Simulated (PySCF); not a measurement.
**Assignment exercise: C9H7N**

Atom-mapped SMILES (the numbers label the heavy atoms): `[N:1]#[C:2][C:3]#[C:4][C:5]1=[CH:6][CH2:7][CH:8]=[CH:9][CH2:10]1` (H(Xn): hydrogen on atom n).

- NMR shieldings at PBE0/pcSseg-1/GIAO
- structure optimised with GFN2-xTB
- run in PySCF 2.14
- isolated molecule, single conformer, one averaged value for each set of equivalent atoms, relativity neglected

Referencing at the same level of theory: TMS for ¹³C, ¹H.

Question: Assign these signals to the numbered atoms. ¹³C{¹H} NMR (computed): δ 152.8, 130.6, 129.0, 120.2, 111.7, 86.6, 73.6, 32.7, 32.1.

Answer: 
```tsv
δ (ppm)	atoms	environment	reason
152.8	C6	alkene CH	the olefinic region
130.6	C9	alkene CH	–
129.0	C8	alkene CH	–
120.2	C5	fully substituted alkene carbon	an sp2 carbon of a C=C bond
111.7	C2	nitrile carbon	this is the usual window of a C≡N carbon, which has no attached hydrogen
86.6	C4	alkyne carbon	sp carbons lie upfield of alkene carbons because the cylindrical π system leaves one tensor component strongly shielded
73.6	C3	alkyne carbon	–
32.7	C10	allylic sp3 CH2	a saturated carbon with 2 carbon neighbours and no heteroatom attached
32.1	C7	allylic sp3 CH2	–
```

C9 and C8; C10 and C7 lie closer than the usual error of such a calculation, so a measured spectrum could show them in the other order.

Question: Assign these signals to the numbered atoms. ¹H NMR (300 MHz, computed): δ 6.96 (t, 1H), 6.02 (m, 1H), 5.96 (m, 1H), 3.11 (m, 2H), 3.00 (m, 2H).

Answer: 
6.96 → H(C6), hydrogen on an alkene CH: a vinylic proton, deshielded by the sp2 carbon and the C=C anisotropy
6.02 → H(C9), hydrogen on an alkene CH
5.96 → H(C8), hydrogen on an alkene CH
3.11 → H(C7), hydrogen on an allylic sp3 CH2: allylic position
3.00 → H(C10), hydrogen on an allylic sp3 CH2

H(C9) and H(C8); H(C7) and H(C10) lie closer than the usual error of such a calculation, so a measured spectrum could show them in the other order.

Shifts are as computed. Against solution values, carbons near 30 ppm lie about +3 ppm off and those near 130 ppm about +5 ppm. Of 1211 compounds with measured shifts, 218 miss one by over three times the rms of a fit or turn the order of signals round; such compounds aren't used in these exercises. No couplings were computed; multiplicities are counted from neighbouring protons, with m where these are inequivalent, close in shift, in a saturated or five-membered ring or joined by F or P, and br s for small geminal =CH2 splittings.

The PBE0/pcSseg-1 NMR shielding run behind this (17 atoms in its input) took 78 s on one thread of Arm Neoverse N1, with a peak memory of 0.91 GiB. The host was shared with other jobs.
